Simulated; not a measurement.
CH₅ClOSi₂ (`Cl[SiH]1CO[SiH2]1`). Charge 0, multiplicity 1. The geometry is a stationary point of PBE0-D4/def2-TZVP.

```xyz
10

Cl    2.054    1.622    1.197
Si    1.017    0.539   -0.212
C     0.327   -1.143    0.395
O    -1.068   -0.968    0.066
Si   -1.299    0.634   -0.363
H     1.875    0.471   -1.422
H     0.448   -1.301    1.471
H     0.714   -2.023   -0.128
H    -2.015    0.756   -1.661
H    -2.053    1.412    0.658
```

Question: What is the dipole moment at r2SCAN/def2-TZVPP? (An estimate is asked.)

Answer: The calculation gave: 0.71 D, with components (0.27, -0.14, -0.64) D in this frame, pointing from negative to positive charge.

Question: And with PBE, B3LYP, ωB97M-V? (Estimate.)

Answer: Computed: PBE 0.67 D, B3LYP 0.77 D, ωB97M-V 0.78 D.

Question: Give the Mulliken charges with r2SCAN, ωB97M-V, PBE in def2-TZVPP. (An estimate is asked.)

Answer: The calculation gave: 
```
atom  r2SCAN  ωB97M-V    PBE
 Cl1   -0.25    -0.21  -0.22
 Si2    0.34     0.26   0.27
  C3    0.00    -0.12  -0.06
  O4   -0.39    -0.37  -0.31
 Si5    0.40     0.29   0.30
  H6   -0.07    -0.01  -0.05
  H7    0.07     0.12   0.09
  H8    0.06     0.11   0.09
  H9   -0.08    -0.03  -0.06
 H10   -0.08    -0.03  -0.06
```

B3LYP here is the variant with VWN-RPA as its local correlation; programs differ in this.

Wall times of runs on this molecule (10 atoms): PBE0-D4/def2-TZVPP single point, 4.2 s; wB97M-V/def2-TZVPP single point, 14 s; PBE0-D4/def2-TZVP relaxation, 46 s. They ran on 4 threads of Arm Neoverse V1. The hosts were shared, and the program was a development build.
